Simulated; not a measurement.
All-electron atom: Tl4+ in [Xe] 4f14 5d9.

Method: scalar-relativistic Kohn-Sham, PBEsol, spin-polarised, spherical densities, finite nucleus; open shells are filled with parallel spins first (spin-orbit coupling, left out, can overturn this in heavy ions); Fermi nuclear charge, rms radius 5.4759 fm; computed with a radial shooting solver on a logarithmic mesh with Libxc functionals.

Energy parts (eV):
part                       energy
total                  -550520.72
kinetic                 619618.06
electron-nucleus      -1369184.69
Hartree                 209151.40
exchange-correlation    -10105.49

Orbitals (lengths in bohr, moments of r in powers of bohr; r(max) is where P^2 peaks; r(90%) holds 90 % of the orbital's charge):
| orbital | occ. | eigenvalue (eV) | r(max) | <r> | r(90%) | <1/r> |
|---|---|---|---|---|---|---|
| 1s up | 1 | -85597.93 | 0.01004 | 0.01633 | 0.0299 | 99.35 |
| 1s down | 1 | -85597.93 | 0.01004 | 0.01633 | 0.0299 | 99.35 |
| 2s up | 1 | -15280.70 | 0.05817 | 0.06878 | 0.107 | 23.33 |
| 2s down | 1 | -15280.60 | 0.05817 | 0.06878 | 0.107 | 23.33 |
| 2p up | 3 | -13156.31 | 0.04833 | 0.06236 | 0.102 | 20.59 |
| 2p down | 3 | -13156.23 | 0.04833 | 0.06236 | 0.102 | 20.59 |
| 3s up | 1 | -3682.727 | 0.1640 | 0.1776 | 0.261 | 8.646 |
| 3s down | 1 | -3682.683 | 0.1640 | 0.1776 | 0.261 | 8.647 |
| 3p up | 3 | -3070.958 | 0.1638 | 0.1793 | 0.268 | 7.848 |
| 3p down | 3 | -3070.910 | 0.1638 | 0.1793 | 0.268 | 7.848 |
| 3d up | 5 | -2435.385 | 0.1334 | 0.1625 | 0.252 | 7.373 |
| 3d down | 5 | -2435.311 | 0.1334 | 0.1625 | 0.252 | 7.373 |
| 4s up | 1 | -857.6720 | 0.3690 | 0.3918 | 0.561 | 3.719 |
| 4s down | 1 | -857.5760 | 0.3690 | 0.3918 | 0.561 | 3.719 |
| 4p up | 3 | -657.0065 | 0.3890 | 0.4177 | 0.605 | 3.349 |
| 4p down | 3 | -656.9146 | 0.3890 | 0.4177 | 0.605 | 3.349 |
| 4d up | 5 | -421.3917 | 0.3955 | 0.4398 | 0.655 | 3.008 |
| 4d down | 5 | -421.2845 | 0.3955 | 0.4398 | 0.655 | 3.008 |
| 4f up | 7 | -160.5941 | 0.3577 | 0.4675 | 0.745 | 2.606 |
| 4f down | 7 | -160.4542 | 0.3577 | 0.4672 | 0.744 | 2.607 |
| 5s up | 1 | -177.2119 | 0.8074 | 0.8750 | 1.25 | 1.555 |
| 5s down | 1 | -176.6324 | 0.8068 | 0.8742 | 1.25 | 1.557 |
| 5p up | 3 | -122.0893 | 0.9029 | 0.9998 | 1.44 | 1.331 |
| 5p down | 3 | -121.4010 | 0.9021 | 0.9990 | 1.44 | 1.333 |
| 5d up | 5 | -59.8379 | 1.099 | 1.296 | 1.93 | 1.004 |
| 5d down | 4 | -59.0905 | 1.098 | 1.298 | 1.94 | 1.003 |

The highest occupied level is 5d down at -59.091 eV. The density falls to 0.001 e/bohr^3 at r = 3.03 bohr.

Time and hardware: the calculation behind this needed 0.22 s of wall time on one thread (processor not recorded).
